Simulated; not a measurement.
Program: an electronic-structure code. Geometries: PBE0-D4/def2-TZVP. ΔE: electronic, gas phase. CCSD(T)/CBS is the MP2 limit (def2-TZVPP, def2-QZVPP) plus CCSD(T) − MP2 in def2-TZVPP, frozen cores. This one scheme is used for every species. DFT in def2-TZVPP. For Ge outer-core shells are correlated without core-valence functions, which leaves a few kJ/mol of doubt a bond. Scalar relativity is left out up to krypton. One conformer a species, not always the lowest.

Reaction (formal exchange of groups at the Al–N bond): `[NH2][AlH][CH2][GeH3]` + CH₄ → `[CH3][AlH][CH2][GeH3]` + NH₃

Is it downhill or uphill in electronic energy at CCSD(T)/CBS, and by how much? (An estimate is asked.)

The calculation gave: Uphill: ΔE = +1.08 eV.

What do these levels give: PBE-D4, ωB97M-V, PBE, PBE0, HF/def2-TZVPP, SCS-MP2/def2-TZVPP, CCSD(T)/def2-TZVPP, HF/def2-QZVPP, MP2/def2-QZVPP, HF/CBS(def2), MP2/CBS(def2), CCSD/CBS(def2)? (An estimate is asked.)

The program gave: PBE-D4 1.03, ωB97M-V 1.08, PBE 1.03, PBE0 1.04, HF/def2-TZVPP 1.15, SCS-MP2/def2-TZVPP 1.13, CCSD(T)/def2-TZVPP 1.09, HF/def2-QZVPP 1.16, MP2/def2-QZVPP 1.11, HF/CBS(def2) 1.16, MP2/CBS(def2) 1.11, CCSD/CBS(def2) 1.09 eV.

Largest T1 diagnostic among the species: 0.011.

In def2-TZVPP, CCSD(T) changes the Hartree–Fock value by −0.06 eV (the triples alone add −0.01 eV) and MP2 changes it by −0.04 eV.

Wall-clock times of runs on species here (4 to 13 atoms): B97M-V/def2-TZVPP single point (2 runs), 1 to 1.2 s each on 2 threads; CCSD(T)/def2-TZVPP single point (4 runs), 0.55 s to 4.6 min each on 2 to 4 threads. They ran on various AMD EPYC and Arm Neoverse processors (where recorded). Some hosts were shared, so the times are rough. The program was a development build.
